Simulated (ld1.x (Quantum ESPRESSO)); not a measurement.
# Pseudopotential generation for Po: TM semilocal, Wu–Cohen, scalar-relativistic.

ld1.x (Quantum ESPRESSO) 7.5 was run on this input:

```
&input
   title='Po', zed=84., rel=1, dft='WC', iswitch=3,
   config='[Xe] 4f14 5d10 6s1.75 6p4.25',
   nld=2, rlderiv=2.00, eminld=-3.0, emaxld=5.0, deld=0.02
 /
 &inputp
   pseudotype=1, tm=.true., lloc=0,
   nlcc=.false.,
   file_pseudopw='Po.pp', file_wfcaegen='ae.wfc', file_wfcncgen='nc.wfc'
 /
2
6P  2  1   4.25   0.00  1.00  1.00  0.0
6S  1  0   1.75   0.00  1.85  1.85  0.0
 &test
   configts(1)='6s1.75 6p4.25'
 /
```

Command:

```bash
ld1.x < Po.in > Po.out
```

Output (shortened: banner, matrices, multipoles, cross overlaps and the repeated all-electron block are left out):

```
[... start of the log left out ...]
       (This warning will only be printed once per wavefunction)

     ------------------- End of pseudopotential generation -------------------

     Computing logarithmic derivative in   1.98964
     Message from routine run_pseudo:
     Warning: convergence not achieved
     Computing logarithmic derivative in   1.98964
     Computing the partial wave expansion
       no projector for channel:   0
     R is outside the sphere for l=    1 j= 0.00

     ---------------------- Testing the pseudopotential ----------------------

     Po
     scalar relativistic calculation

     atomic number is 84.00   valence charge is  6.00
     dft =WC   lsd =0 sic =0 latt =0  beta=0.20 tr2=1.0E-14
     mesh =1283 r(mesh) =  98.90732 xmin = -7.00 dx = 0.01250

     n l     nl             e AE (Ry)        e PS (Ry)    De AE-PS (Ry)
     1 0     6S   1( 1.75)       -1.26577       -0.05934       -1.20642  !
     2 1     6P   1( 4.25)       -0.42737       -0.42737        0.00000

     eps = 4.1E-05  iter =201

     Etot =  -44382.445357 Ry,  -22191.222678 Ha, -603853.931574 eV
     Etotps =    -2.050760 Ry,      -1.025380 Ha,     -27.902014 eV

     Ekin =      -1.549663 Ry,      -0.774831 Ha,     -21.084238 eV
     Encl =      -0.541671 Ry,      -0.270836 Ha,      -7.369810 eV
     Ehrt =       0.168908 Ry,       0.084454 Ha,       2.298109 eV
     Ecxc =      -0.128334 Ry,      -0.064167 Ha,      -1.746076 eV

     ---------------------- End of pseudopotential test ----------------------
```

The run took about 1 s on one core of a shared server CPU.
